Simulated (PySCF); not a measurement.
## Fine-structure interval of Db⁸⁸⁺ by level of theory

Db⁸⁸⁺ [Ne] 3s2 3p5 [3p1/2^2 3p3/2^3, M_J = 3/2] → Db⁸⁸⁺ [Ne] 3s2 3p5 [3p1/2^1 3p3/2^4, M_J = 1/2], as a difference of total energies. Calculation: PySCF 2.14, in an uncontracted even-tempered set (17 s from 40 bohr⁻², ratio 2.4; 15 p from 52 bohr⁻², ratio 2.4; 4 d from 180 bohr⁻², ratio 2.6; 4 f from 270 bohr⁻², ratio 2.6); the two-component X2C-1e Hamiltonian. Correlated levels: 1s2 frozen; the 48 highest virtual spinors dropped. "Screened" scales the spin-orbit matrix elements by Boettger's factors to mimic the two-electron term; Breit and QED terms are absent.

```tsv
method	fine-structure interval (cm⁻¹)
GHF (screened spin-orbit)	16627000
GMP2 (screened spin-orbit)	16626000
GHF (bare spin-orbit)	17053000
```
